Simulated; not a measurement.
Consider the redistribution: `CO[SiH2]OC` + `CBBN` → `CO[SiH2]N` + `CBBOC`.

Isolated molecules relaxed with PBE0-D4/def2-TZVP; ΔE leaves out vibrations. CBS: MP2 limit from def2 TZ/QZ plus the TZ coupled-cluster correction, frozen cores. This one scheme is used for every species. DFT in def2-TZVPP. B3LYP here is the variant with VWN-RPA as its local correlation; programs differ in this. Each species was taken in one conformer, which may not be the lowest.

```tsv
level	ΔE (kJ/mol)	difference from CCSD(T)/CBS
B3LYP-D4	45.2	1.5
B2PLYP	45.5	1.8
PBE0	44.2	0.5
B3LYP	45.6	1.9
SCS-MP2/def2-TZVPP	45.5	1.8
CCSD/def2-TZVPP	45.0	1.3
MP2/def2-QZVPP	44.9	1.2
HF/CBS(def2)	47.7	4.0
MP2/CBS(def2)	44.7	1.0
CCSD/CBS(def2)	44.5	0.8
CCSD(T)/CBS	43.7	0
```

Largest T1 diagnostic among the species: 0.013.

CCSD(T)/CBS has its own doubt, a few kJ/mol and more with outer-core shells, so smaller differences from it don't rank the levels.

Wall times of runs on species here: PBE0-D4/def2-TZVP vibrational analysis (3 runs), 2.1 to 3.4 min each. They ran on 2 to 4 threads of Arm Neoverse V2 or Intel Xeon Platinum 8259CL (where recorded). Some shared hosts; development build.
